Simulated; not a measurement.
Isolated molecules relaxed with PBE0-D4/def2-TZVP; ΔE leaves out vibrations. CBS: MP2 limit from def2 TZ/QZ plus the TZ coupled-cluster correction, frozen cores. DFT in def2-TZVPP. For Ga outer-core shells are correlated without core-valence functions, which leaves a few kJ/mol of doubt a bond. Scalar relativity is left out up to krypton. Each species was taken in one conformer, which may not be the lowest.

Reaction (redistribution): `C[SiH](F)[O][AlH2]` + `[PH2][GaH2]` → `C[SiH](F)P` + `[AlH2][O][GaH2]`

`C[SiH](F)[O][AlH2]`:

```xyz
11

C     1.575   -0.892   -0.596
Si    0.381    0.515   -0.700
F    -0.385    0.415   -2.103
O    -0.702    0.455    0.494
Al   -2.071    0.422    1.478
H     2.132   -0.854    0.344
H     2.293   -0.854   -1.419
H     1.052   -1.851   -0.644
H     1.050    1.838   -0.687
H    -3.492    0.331    0.797
H    -1.833    0.476    3.038
```

`[PH2][GaH2]`:

Cartesian coordinates in Å:
```
P -0.049 0.430 -1.327
Ga 0.031 -0.728 0.668
H 1.000 1.328 -1.002
H -1.097 1.301 -0.933
H -1.310 -1.183 1.342
H 1.425 -1.149 1.252
```

`C[SiH](F)P`:

Z-matrix (Å, degrees):
```
C
Si 1 1.856
H 1 1.093 2 110.3
H 1 1.093 2 110.6 3 119.7
H 1 1.092 2 111.0 3 -119.9
F 2 1.607 1 108.0 3 -178.5
P 2 2.250 1 115.4 3 61.7
H 2 1.487 1 111.1 3 -61.0
H 7 1.422 2 93.9 1 33.3
H 7 1.423 2 91.1 1 -60.1
```

`[AlH2][O][GaH2]`:

Cartesian coordinates in Å:
```
Al -0.058 1.686 0.131
O 0.000 0.017 -0.001
Ga 0.060 -1.745 -0.136
H -1.442 2.374 0.475
H 1.274 2.513 -0.093
H 0.387 -2.518 1.181
H -0.220 -2.328 -1.557
```

```tsv
level	ΔE (kJ/mol)
PBE0-D4	85.7
ωB97M-V	88.3
PBE	78.6
SCS-MP2/def2-QZVPP	85.8
```

Problem. What does CCSD(T)/CBS give? (Best estimate.)

Solution. The calculation gave: +88.6 kJ/mol. The listed levels differ from it by -2.9, -0.3, -10.0, -2.8 kJ/mol.

Largest T1 diagnostic among the species: 0.015.

From PBE to PBE0 (25 % exact exchange), in def2-TZVPP and without D4, ΔE moves by +7.5 kJ/mol. In def2-TZVPP, CCSD(T) changes the Hartree–Fock value by −14.4 kJ/mol (the triples alone add −3.1 kJ/mol) and MP2 changes it by −15.7 kJ/mol.

CCSD(T)/CBS has its own doubt, a few kJ/mol and more with outer-core shells, so smaller differences from it don't rank the levels.

Wall-clock times of runs on species here (6 to 11 atoms): PBE0-D4/def2-TZVPP single point (4 runs), 2.2 to 4.6 s each on 2 to 4 threads; B97M-V/def2-TZVPP single point (3 runs), 6.5 to 14 s each on 2 threads; wB97M-V/def2-TZVPP single point (4 runs), 8.5 to 18 s each on 2 to 4 threads; PBE0-D4/def2-TZVP relaxation (4 runs), 23 to 79 s each on 2 to 4 threads; PBE0-D4/def2-TZVP vibrational analysis (3 runs), 65 s to 2.9 min each on 2 threads; CCSD(T)/def2-TZVPP single point (4 runs), 26 s to 2.4 min each on 2 to 4 threads. They ran on various Arm Neoverse processors. The hosts were shared with other jobs. The program was a development build.
